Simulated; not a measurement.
Starting geometry of a relaxation: Ga2(mu-F)2H2F2, with two bridging fluorines and terminal hydrogens (intended: bonds 6 F–Ga, 2 Ga–H), bond Ga2-H3 stretched by 1.4 A.

```xyz
8

Ga     1.0136    -1.1328     0.6173
Ga    -1.0456     0.7916    -0.7086
H     -0.7222     3.5731     0.0021
F      2.1366    -0.4184     1.7126
F      0.7701    -0.0196    -0.9865
H      0.8692    -2.5750     0.2775
F     -0.8053    -0.3475     0.8710
F     -2.2165     0.1285    -1.7857
```
Charge 0, spin multiplicity 1.

The numbers are results of B3LYP (VWN5)/def2-TZVP, restricted, not measurements.

After 14 energy evaluations the energy has fallen by 81.7 kcal/mol and the intended bonds are there. Against the start: Newly counted as bonds: Ga2–H3 (2.89 → 1.53 Å). The end point (C2h): minimum.

Final geometry:
```xyz
8

Ga     0.8905    -1.0630     0.5524
Ga    -0.8905     1.0628    -0.5525
H     -0.7576     2.5459    -0.1849
F      2.0322    -0.2893     1.6320
F      0.7805     0.1633    -0.9437
H      0.7593    -2.5465     0.1861
F     -0.7812    -0.1645     0.9429
F     -2.0332     0.2913    -1.6325
```

Bonds are judged by distance (1.2 times the sum of covalent radii, 1.32 for bridging hydrogen, 1.5 where pieces are held stiffly; atoms across a flat four-ring of two O, N, S or halogen bridges, and doubly bridged s-block atoms, are not joined).
